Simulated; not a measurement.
Computed with an electronic-structure code on PBE0-D4/def2-TZVP structures; ΔE is electronic, products minus reactants. CCSD(T)/CBS is the MP2 limit (def2-TZVPP, def2-QZVPP) plus CCSD(T) − MP2 in def2-TZVPP, frozen cores. Functionals use def2-TZVPP. B3LYP here is the variant with VWN-RPA as its local correlation; programs differ in this. HSE06 is defined as in plane-wave codes. Each species was taken in one conformer, which may not be the lowest.

`CB(C)O[SiH3]` → `B[SiH](C)CO`  (isomerisation)

(1) Is it downhill or uphill in electronic energy at CCSD(T)/CBS, and by how much? (An estimate is asked.)

(2) What do these levels give: B3LYP-D4, HSE06-D4, BHLYP-D4, BLYP, RPA@PBE/def2-TZVPP, HF/CBS(def2)? (Estimate.)

Largest T1 diagnostic among the species: 0.011.

Answers

(1) The program gave: Uphill: ΔE = +383.7 kJ/mol.

(2) The program gave: B3LYP-D4 384.5, HSE06-D4 371.3, BHLYP-D4 396.1, BLYP 377.1, RPA@PBE/def2-TZVPP 374.8, HF/CBS(def2) 405.4 kJ/mol.

From r2SCAN to r2SCAN0 (25 % exact exchange), in def2-TZVPP and without D4, ΔE moves by +4.5 kJ/mol. Leaving LDA and LC-ωPBE aside and taking each functional with its dispersion term where it has one, the values, not all of them listed here, spread over 38.6 kJ/mol, from revPBE-D4 to BHLYP-D4. LDA lies +17.8 kJ/mol from PBE without D4.

Wall times of runs on species here (14 atoms): LC-wPBE/def2-TZVPP single point, 2.4 s; PBE0-D4/def2-TZVPP single point (2 runs), 2.5 to 6 s each; MP2/def2-QZVPP single point (2 runs), 21 to 50 s each; CCSD(T)/def2-TZVPP single point (2 runs), 2.8 to 7.3 min each. They ran on 4 threads of AMD EPYC 9B14 (where recorded). Some hosts were shared, so the times are rough. The program was a development build.
